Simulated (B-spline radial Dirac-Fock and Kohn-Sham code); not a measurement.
# Binding energies of Fm⁷³⁺

System: the Fm⁷³⁺ ion in the configuration [Ar] 3d9; nuclear rms radius 5.8852 fm (A = 257).

Input of the calculation (task.json; shells as n, l, electrons):

```json
{"items": [{
  "Z": 100,
  "q": 73,
  "cfg": [[1, 0, 2], [2, 0, 2], [2, 1, 6], [3, 0, 2], [3, 1, 6], [3, 2, 9]],
  "A": 257,
  "rrms": 5.8852,
  "do": ["binding"]
}]}
```

Command: `python xray_run.py task.json out`

Level of theory: Dirac-Fock ΔSCF + Breit + QED; an atomic code on a B-spline grid. No correlation. Energies are counted from the vacuum level.

All terms are in eV, carry their sign (relaxation lowers the binding energy) and add up to the binding energy; ⟨r⟩ is the mean radius of the orbital in the initial state.

```
subshell  −ε (Koopmans)  relaxation    Breit  self-energy  vacuum polarisation  binding energy  ⟨r⟩ (bohr)
       K       148361.1      -60.51  -640.38      -484.71               137.85        147313.3       0.012
      L1        32987.3      -20.41   -84.76       -85.10                23.69         32820.7       0.049
      L2        32087.1      -25.74  -139.78       -11.88                 3.91         31913.6       0.039
      L3        26192.5      -19.26   -69.38        -8.45                -0.56         26094.9       0.051
      M1        12124.9       -3.16   -19.97       -21.21                 5.94         12086.5       0.126
      M2        11731.0       -4.02   -32.25        -3.80                 1.14         11692.1       0.118
      M3        10252.3       -2.71   -15.61        -2.76                -0.14         10231.1       0.136
    M4,5         9514.9       -3.77   -11.81         0.36                -0.16          9499.6       0.122
```

For the deepest level, K (1s), the Breit terms make up -0.435 % of the binding energy, QED -0.235 % and orbital relaxation -0.041 %.

Spin-orbit splittings: 2p 5818.7 eV, 3p 1461.0 eV.

Going to the tabulated ground configuration of the next ion removes an electron from M4,5 (3d), computed at 9499.6 eV. NIST lists 9370 ± 90 eV as the ionisation energy of this species (theoretical), -129.55 eV from the computed value. Where a p, d or f shell is open in either ion the computed value averages over both j values and all terms, while the table refers to the lowest levels; that difference holds spin-orbit splitting (largest in heavy or highly charged ions), term energies where several electrons share open shells, and correlation, and it can reach 10 % or more.
